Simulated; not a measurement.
Values are calculated unless marked as measured or tabulated.
The cobalt ion Co+, 26 electrons, occupied as [Ar] 3d8.

Code: a radial shooting solver on a logarithmic mesh with Libxc functionals. Model: Dirac Kohn-Sham, HCTH/407, spin-unpolarised, spherical densities, point nucleus; open shells fill j = l - 1/2 first.

Energy parts (hartree):
| part | energy |
|---|---|
| total | -1393.80340 |
| kinetic | 1414.43224 |
| electron-nucleus | -3339.22253 |
| Hartree | 591.38956 |
| exchange-correlation | -60.40267 |

Orbitals (lengths in bohr, moments of r in powers of bohr; r(max) is where P^2 peaks):
orbital  occ.  eigenvalue (hartree)      <r>   r(max)  small-component weight
1s1/2       2             -278.9436  0.05623  0.03681                9.44e-03
2s1/2       2             -33.16771   0.2551   0.2132                1.76e-03
2p1/2       2             -28.82630   0.2226   0.1701                1.74e-03
2p3/2       4             -28.28067   0.2257   0.1727                1.71e-03
3s1/2       2              -3.89613   0.7773   0.6699                3.79e-04
3p1/2       2              -2.59810   0.8154   0.6752                3.36e-04
3p3/2       4              -2.53113   0.8254   0.6827                3.30e-04
3d3/2       4              -0.46249    1.121   0.6759                2.02e-04
3d5/2       4              -0.45587    1.130   0.6788                2.00e-04

The highest occupied level is 3d5/2 at -12.405 eV. Summed over all electrons, <r^2> = 20.65 bohr^2, which gives a Langevin (diamagnetic) susceptibility term of -16.4 x 10^-6 cm^3/mol. For comparison, the ionisation energy in NIST's Atomic Spectra Database is 17.084 eV (measured). In exact Kohn-Sham theory the highest level is minus the ionisation energy, but local and semilocal functionals leave it too shallow, through self-interaction and a potential that decays too fast; potentials with the right tail come closer.

Beside tabulated values, note that spin-unpolarised runs miss the spin-polarisation part of the exchange energy of open shells.

Timing: the calculation behind this took 0.14 s of wall time on one thread (processor not recorded).
